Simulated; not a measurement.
Results of a calculation; reference values are marked as such.
Species: Li. Configuration: [He] 2s1. Level of theory: scalar-relativistic Kohn-Sham, BLYP, spin-polarised, spherical densities, point nucleus; open shells are filled with parallel spins first (a radial shooting solver on a logarithmic mesh with Libxc functionals).

Local quantities along the radius. ELF = 1/(1 + alpha^2) is the electron localisation function; alpha = (tau - tau_W)/tau_unif compares the Pauli kinetic energy density with that of the uniform gas (summed over spins); s = |grad rho|/(2 (3 pi^2)^(1/3) rho^(4/3)) is the reduced gradient. tau is taken from the large components.

r (bohr)    ELF       alpha       s
0.0314    1.000   8.632e-07  0.4321
0.03897   1.000   1.400e-06  0.4380
0.04798   1.000   2.258e-06  0.4451
0.05955   1.000   3.769e-06  0.4544
0.07332   1.000   6.291e-06  0.4656
0.09099   1.000  0.00001097  0.4803
0.112     1.000  0.00001928  0.4983
0.1379    1.000  0.00003504  0.5210
0.1712    1.000  0.00006810  0.5512
0.2108    1.000   0.0001359  0.5889
0.2616    1.000   0.0002974  0.6403
0.3221    1.000   0.0006819  0.7066
0.3997    1.000    0.001777  0.8009
0.4922    1.000    0.005000  0.9284
0.6108    1.000     0.01687   1.120
0.752     0.996     0.06398   1.393
0.9259    0.924      0.2874   1.789
1.149     0.310       1.494   2.287
1.415     0.040       4.870   2.319
1.756     0.072       3.598   1.135
2.162     0.680      0.6864  0.4790
2.683     0.993     0.08340  0.6399
3.304     1.000    0.009688  0.9743
4.1       1.000   0.0008675   1.440
5.048     1.000  0.00006492   2.124
6.215     1.000   3.319e-06   3.300
7.714     1.000   8.701e-08   5.677
9.498     1.000   1.289e-09   10.69
11.79     1.000   6.015e-12   23.85

On this mesh the ELF has minima near r = 1.6 bohr, which separate the shells.

The run behind this needed 0.05 s of wall time on one thread (processor not recorded).
